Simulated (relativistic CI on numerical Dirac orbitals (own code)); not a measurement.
**One change at a time: Rf XLV**

Base calculation: Dirac-Coulomb-Breit CI, separate exchange-only KLI orbitals for each configuration, model QED (radiative potential, 1s self-energy scaled to tabulated hydrogen-like ionisation energies), unscaled Slater integrals.

Configurations in the expansion (outside the closed core [Ar] 3d10 4s2): 4p6.4d10.4f14, 4p6.4d10.4f13.5s, 4p6.4d10.4f12.5s2, 4p6.4d10.4f13.5p, 4p6.4d10.4f12.5s.5p, 4p6.4d10.4f13.5d, 4p6.4d9.4f14.5s, 4p6.4d10.4f12.5p2, 4p6.4d10.4f12.5s.5d, 4p6.4d9.4f13.5s2, 4p6.4d10.4f13.5f, 4p6.4d10.4f12.5p.5d, 4p6.4d9.4f13.5s.5p, 4p6.4d9.4f14.5p, 4p6.4d10.4f13.6s, 4p6.4d10.4f13.5g, 4p6.4d10.4f12.5d2, 4p6.4d9.4f13.5p2, 4p6.4d9.4f13.5s.5d, 4p6.4d8.4f14.5s2, 4p6.4d10.4f13.6p, 4p6.4d9.4f14.5d, 4p5.4d10.4f13.5s2, 4p6.4d10.4f13.6d, 4p6.4d9.4f13.5p.5d, 4p5.4d10.4f14.5s, 4p6.4d8.4f14.5s.5p, 4p5.4d10.4f13.5s.5p, 4p6.4d10.4f13.6f, 4p6.4d9.4f14.5f, 4p6.4d10.4f13.7s, 4p6.4d9.4f13.5d2, 4p6.4d8.4f14.5p2, 4p6.4d8.4f14.5s.5d, 4p6.4d10.4f13.7p, 4p5.4d10.4f14.5p. Levels of other configurations are missing.

Variants: (1) valence Slater integrals scaled by 0.9; (2) configuration mixing switched off. Shifts of the energy above 4p6.4d10.4f14 1S_0, in eV, for the lowest level and the first level of each name with at least 55 % of one term (blank where a level changes its place among those of its configuration and J or its character, or is not in the variant):

```csv
Level,Base,Δ(1),Δ(2)
4p6.4d10.4f14 1S_0,0.000,0.000,0.000
4p6.4d10.4f13.5s 3F°_4,311.802,+0.042,+0.027
4p6.4d10.4f13.5s 3F°_2,336.338,+0.040,+0.084
4p6.4d10.4f13.5p 3D_3,407.346,+0.195,+0.073
4p6.4d10.4f13.5p 3G_3,432.028,+0.137,-0.128
4p6.4d10.4f13.5p 3G_5,579.169,+0.106,-0.149
4p6.4d10.4f13.5p 3F_4,583.230,-0.311,-0.232
4p6.4d10.4f13.5p 3D_1,601.741,+0.342,+0.260
4p6.4d10.4f12.5s2 3H_6,634.617,+0.699,+1.279
4p6.4d10.4f12.5s2 3F_4,636.442,+0.526,+1.496
4p6.4d10.4f12.5s2 3P_0,655.176,-1.103,+2.224
4p6.4d10.4f12.5s2 3H_5,658.342,+0.771,+1.268
4p6.4d10.4f12.5s2 3F_3,661.315,+0.518,+1.467
4p6.4d10.4f12.5s2 3P_2,667.650,-0.070,+1.686
```

At this charge energies of transitions that change n are usually good to better than 1 %, and those within a shell (Δn = 0) to a few per cent.

Ionisation energy from the two ground configurations alone: base 2258.7 eV.

LS names give the leading component of a level, which can be under half, so a name can repeat, a term be missing and a line seem to break the LS rules.

Cost: 3 timed runs behind this took 6.6 to 6.8 s of wall time each, on one thread (processor not recorded).
